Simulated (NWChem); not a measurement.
Molecule: C₂H₆InN; SMILES of its parts CC#N.[InH3]

```xyz
10

In    -0.0022     1.1424     0.0002
H     -1.2155     1.2814    -1.2383
H     -0.4715     1.2923     1.6684
H      1.6691     1.3619    -0.4294
C     -0.0189    -3.8951     0.0012
C      0.0124    -2.4466    -0.0002
N      0.0354    -1.2939    -0.0031
H     -0.5803    -4.2570    -0.8719
H     -0.5068    -4.2581     0.9170
H      1.0052    -4.2922    -0.0410
```
Atoms are numbered in this order, from 1.

All runs: NWChem. Medium grid unless said otherwise, to which SCAN and Minnesota functionals are sensitive. Coordinates come from a PBE0/def2-SVP optimisation. Not confirmed as a minimum by frequencies. def2 effective core potentials on In; no spin-orbit coupling.

For level HCTH/407/def2-SVP:

| Quantity | Result |
|---|---|
| highest occupied level (eV) | -6.03 |
| orbital gap (eV) | 4.58 |
| dipole (D) | 7.03 |

Question: How do the values read with level M05-2X/def2-SVP instead?

Answer: The highest occupied level (eV) is -8.24 and the orbital gap (eV) is 9.15. The dipole (D) is 7.31.
